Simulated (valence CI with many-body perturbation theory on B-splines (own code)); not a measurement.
## Level structure of No51+

Level of theory: relativistic CI+MBPT: five valence electrons over a frozen Dirac-Fock core [Kr] 4d10, radial functions for each j: 7 s, 7 p, 7 d, 7 f, 4 g, 2 h, with the one-electron correlation potential Σ1, the two-electron term Σ2, the three-electron term Σ3, Breit, model QED; selected CI, second order for the rest, scaled by the run's own slope (own B-spline code, finite nucleus).

The last digits are not significant, and no measured levels were compared; by estimate large intervals hold to a few tenths of a per cent, small ones and those within an open d or f shell to about a per cent. Among the levels kept, up to 910 cm⁻¹ of a level comes from second order outside the variational space, and about a tenth of that is noise between levels of different J, which matters for small intervals. Only levels of the ground parity were solved; by the run's estimate the other parity begins above the list, which can be wrong where configurations are misplaced.

Levels 91 to 135 of 193, with energies above the lowest level, (4f5/2^5) J=5/2. "Leading %" is the weight of the configuration and term that name the level; weights of strongly mixed levels are sums over their largest components and can fall short. In the jj column 3d3/2^4 stands for four electrons in 3d with j = 3/2. Lifetimes count E1, E2, E3, M1 and M2 decay at the calculated energies, and are blank where another channel may lead or the interval is too uncertain; long ones can be off by a factor of two.

| No. | Configuration | Term | J | E (eV) | Leading % | g | Lifetime | Leading jj |
| --- | --- | --- | --- | --- | --- | --- | --- | --- |
| 91 | 4f5 | 2H° | 9/2 | 81.99 | 34 | 1.054 |  | 4f5/2^2 4f7/2^3 (50 %) |
| 92 | 4f5 | 2O° | 23/2 | 82.14 | 100 | 1.035 | 19.6 μs | 4f5/2^2 4f7/2^3 (100 %) |
| 93 | 4f5 | 2D° | 3/2 | 82.42 | 30 | 1.384 | 2.84 μs | 4f5/2^2 4f7/2^3 (90 %) |
| 94 | 4f5 | 2L° | 15/2 | 82.57 | 41 | 1.048 |  | 4f5/2^2 4f7/2^3 (96 %) |
| 95 | 4f5 | 4F° | 5/2 | 82.69 | 26 | 1.090 | 3.55 μs | 4f5/2^2 4f7/2^3 (88 %) |
| 96 | 4f5 | 4I° | 13/2 | 83.92 | 52 | 1.071 |  | 4f5/2^2 4f7/2^3 (94 %) |
| 97 | 4f5 | 2G° | 9/2 | 84.19 | 33 | 1.060 |  | 4f5/2^2 4f7/2^3 (69 %) |
| 98 | 4f5 | 2F° | 7/2 | 84.33 | 40 | 1.078 |  | 4f5/2^2 4f7/2^3 (93 %) |
| 99 | 4f5 | 4G° | 5/2 | 84.68 | 22 | 1.086 | 3.21 μs | 4f5/2^2 4f7/2^3 (87 %) |
| 100 | 4f5 | 2P° | 3/2 | 85.71 | 32 | 1.025 |  | 4f5/2^2 4f7/2^3 (90 %) |
| 101 | 4f5 | 2L° | 17/2 | 85.76 | 88 | 1.047 |  | 4f5/2^2 4f7/2^3 (96 %) |
| 102 | 4f5 | 2H° | 11/2 | 85.79 | 37 | 1.033 |  | 4f5/2^2 4f7/2^3 (91 %) |
| 103 | 4f5 | 4I° | 9/2 | 85.93 | 36 | 0.970 | 3.29 μs | 4f5/2^2 4f7/2^3 (81 %) |
| 104 | 4f5 | 2G° | 7/2 | 86.19 | 43 | 1.015 |  | 4f5/2^2 4f7/2^3 (80 %) |
| 105 | 4f5 | 4H° | 13/2 | 86.33 | 39 | 1.089 |  | 4f5/2^2 4f7/2^3 (94 %) |
| 106 | 4f5 | 2I° | 11/2 | 86.59 | 44 | 1.021 |  | 4f5/2^2 4f7/2^3 (95 %) |
| 107 | 4f5 | 2D° | 3/2 | 87.75 | 42 | 0.903 |  | 4f5/2^3 4f7/2^2 (58 %) |
| 108 | 4f5 | 2F° | 5/2 | 87.75 | 34 | 1.052 |  | 4f5/2^2 4f7/2^3 (76 %) |
| 109 | 4f5 | 2K° | 15/2 | 88.18 | 54 | 1.068 |  | 4f5/2^2 4f7/2^3 (93 %) |
| 110 | 4f5 | 2H° | 9/2 | 88.37 | 28 | 1.027 |  | 4f5/2^2 4f7/2^3 (90 %) |
| 111 | 4f5 | 4G° | 7/2 | 89.41 | 36 | 1.164 | 3.56 μs | 4f5/2^2 4f7/2^3 (93 %) |
| 112 | 4f5 | 2K° | 13/2 | 90.34 | 31 | 1.037 | 3.41 μs | 4f5/2^2 4f7/2^3 (94 %) |
| 113 | 4f5 | 4H° | 7/2 | 90.60 | 27 | 1.129 | 3.04 μs | 4f5/2^2 4f7/2^3 (87 %) |
| 114 | 4f5 | 2I° | 11/2 | 90.66 | 42 | 1.046 |  | 4f5/2^2 4f7/2^3 (89 %) |
| 115 | 4f5 | 2M° | 17/2 | 90.97 | 52 | 1.043 |  | 4f5/2^2 4f7/2^3 (96 %) |
| 116 | 4f5 | 2H° | 9/2 | 91.48 | 45 | 1.005 |  | 4f5/2^2 4f7/2^3 (84 %) |
| 117 | 4f5 | 2F° | 5/2 | 91.70 | 55 | 0.938 |  | 4f5/2^2 4f7/2^3 (59 %) |
| 118 | 4f5 | 2P° | 1/2 | 92.21 | 60 | 1.062 |  | 4f5/2^2 4f7/2^3 (96 %) |
| 119 | 4f5 | 2I° | 13/2 | 92.27 | 45 | 1.041 |  | 4f5/2^2 4f7/2^3 (94 %) |
| 120 | 4f5 | 2M° | 19/2 | 93.33 | 95 | 1.041 |  | 4f5/2^2 4f7/2^3 (98 %) |
| 121 | 4f5 | 2F° | 5/2 | 93.58 | 50 | 1.025 |  | 4f5/2^2 4f7/2^3 (71 %) |
| 122 | 4f5 | 2K° | 15/2 | 93.64 | 71 | 1.064 |  | 4f5/2^2 4f7/2^3 (91 %) |
| 123 | 4f5 | 4H° | 11/2 | 94.84 | 39 | 1.072 |  | 4f5/2^2 4f7/2^3 (94 %) |
| 124 | 4f5 | 4F° | 9/2 | 94.86 | 38 | 1.127 | 3.78 μs | 4f5/2^2 4f7/2^3 (95 %) |
| 125 | 4f5 | 4F° | 3/2 | 94.97 | 50 | 0.857 | 2.78 μs | 4f5/2^2 4f7/2^3 (97 %) |
| 126 | 4f5 | 2H° | 9/2 | 96.20 | 41 | 1.052 |  | 4f5/2^2 4f7/2^3 (81 %) |
| 127 | 4f5 | 4D° | 1/2 | 96.91 | 45 | 0.623 | 3.46 μs | 4f5/2^2 4f7/2^3 (80 %) |
| 128 | 4f5 | 2L° | 15/2 | 97.33 | 33 | 1.094 | 2.57 μs | 4f5/2 4f7/2^4 (50 %) |
| 129 | 4f5 | 4I° | 11/2 | 97.85 | 44 | 1.017 | 3.69 μs | 4f5/2^2 4f7/2^3 (91 %) |
| 130 | 4f5 | 2F° | 7/2 | 97.95 | 46 | 1.050 |  | 4f5/2^2 4f7/2^3 (82 %) |
| 131 | 4f5 | 4D° | 5/2 | 97.95 | 33 | 1.161 | 2.60 μs | 4f5/2^2 4f7/2^3 (76 %) |
| 132 | 4f5 | 2D° | 3/2 | 98.28 | 58 | 1.055 |  | 4f5/2^2 4f7/2^3 (72 %) |
| 133 | 4f5 | 2K° | 13/2 | 98.45 | 36 | 1.045 | 3.89 μs | 4f5/2^2 4f7/2^3 (65 %) |
| 134 | 4f5 | 2G° | 7/2 | 100.49 | 44 | 0.984 |  | 4f5/2^2 4f7/2^3 (95 %) |
| 135 | 4f5 | 4I° | 13/2 | 100.50 | 26 | 1.053 | 2.43 μs | 4f5/2 4f7/2^4 (60 %) |

Where two levels of one J and parity lie close, their mixing, g and order are uncertain.

Cost: the run behind this needed 5.3 min of wall time on one thread of Intel Xeon at 2.3 GHz. The host was shared, so the time is rough.
